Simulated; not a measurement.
Consider the substitution at a C–C bond: `C/C=C1/C[Se]1` + `C[SiH2]O` → `CO[SiH2]C` + `C=C1C[Se]1`.

Computed with an electronic-structure code on PBE0-D4/def2-TZVP structures; ΔE is electronic, products minus reactants. CCSD(T)/CBS is the MP2 limit (def2-TZVPP, def2-QZVPP) plus CCSD(T) − MP2 in def2-TZVPP, frozen cores. This one scheme is used for every species. DFT in def2-TZVPP. B3LYP here is the variant with VWN-RPA as its local correlation; programs differ in this. For Se outer-core shells are correlated without core-valence functions, which leaves a few kJ/mol of doubt a bond. Scalar relativity is left out up to krypton. One conformer a species, not always the lowest.

`C/C=C1/C[Se]1`:

Z-matrix (Å, degrees):
```
C
C 1 1.488
H 1 1.094 2 111.0
H 1 1.094 2 111.0 3 118.8
H 1 1.091 2 111.0 3 -120.6
C 2 1.317 1 125.2 3 120.6
H 2 1.089 1 117.9 3 -59.4
Se 6 1.893 2 141.4 1 -0.1
C 6 1.440 2 146.6 1 180.0
H 9 1.085 6 119.2 2 -75.7
H 9 1.085 6 119.2 2 75.7
```

`C[SiH2]O`:

Cartesian coordinates in Å:
```
C 0.742 0.011 0.908
Si -0.431 -0.408 -0.477
O -1.330 0.890 -0.962
H 1.283 -0.884 1.230
H 0.203 0.410 1.770
H 1.483 0.751 0.595
H -1.425 -1.416 -0.032
H 0.351 -0.958 -1.622
H -0.875 1.604 -1.410
```

`CO[SiH2]C`:

```xyz
12

C     0.969   -1.633    0.055
O     0.965   -0.479   -0.749
Si   -0.332    0.528   -0.863
C    -0.695    1.410    0.738
H     1.868   -2.208   -0.171
H     0.095   -2.267   -0.141
H     0.982   -1.381    1.122
H    -1.535   -0.261   -1.264
H     0.015    1.494   -1.934
H    -0.957    0.708    1.533
H    -1.541    2.091    0.606
H     0.165    1.998    1.068
```

`C=C1C[Se]1`:

```xyz
8

C     0.766   -0.148   -1.187
C     0.295   -0.047    0.038
C    -0.885    0.161    0.842
Se    0.809   -0.097    1.853
H     1.816   -0.323   -1.382
H     0.095   -0.054   -2.034
H    -1.299    1.161    0.918
H    -1.596   -0.652    0.953
```

CCSD(T)/CBS gives +16.7 kcal/mol.

Task: Another level gave +16.0 kcal/mol. Which?
A. MP2/def2-TZVPP
B. B3LYP/def2-TZVPP
C. PBE-D4/def2-TZVPP
D. HF/def2-TZVPP

Result: C. PBE-D4 16.0, HF/def2-TZVPP 13.7, B3LYP 14.7, MP2/def2-TZVPP 17.9 kcal/mol.

Largest T1 diagnostic among the species: 0.011.

In def2-TZVPP, CCSD(T) changes the Hartree–Fock value by +2.4 kcal/mol (the triples alone add +0.2 kcal/mol) and MP2 changes it by +4.2 kcal/mol.

CCSD(T)/CBS has its own doubt, a few kJ/mol and more with outer-core shells, so smaller differences from it don't rank the levels.

Wall-clock times of runs on species here (8 to 12 atoms): PBE0-D4/def2-TZVPP single point (4 runs), 2.2 to 3.9 s each on 2 to 4 threads; PBE-D4/def2-TZVPP single point (4 runs), 2 to 4.2 s each on 2 to 4 threads; CCSD(T)/def2-QZVPP single point, 12 s on one NVIDIA H100 GPU, with 2 threads; MP2/def2-QZVPP single point (3 runs), 18 to 40 s each on 2 to 4 threads; CCSD(T)/def2-TZVPP single point (4 runs), 56 s to 4.8 min each on 2 to 4 threads; PBE0-D4/def2-TZVP vibrational analysis (3 runs), 1.8 to 2.6 min each on 2 to 4 threads. They ran on Arm Neoverse V1 or Arm Neoverse V2 (where recorded). Some hosts and some GPUs were shared, so the times are rough. The program was a development build.
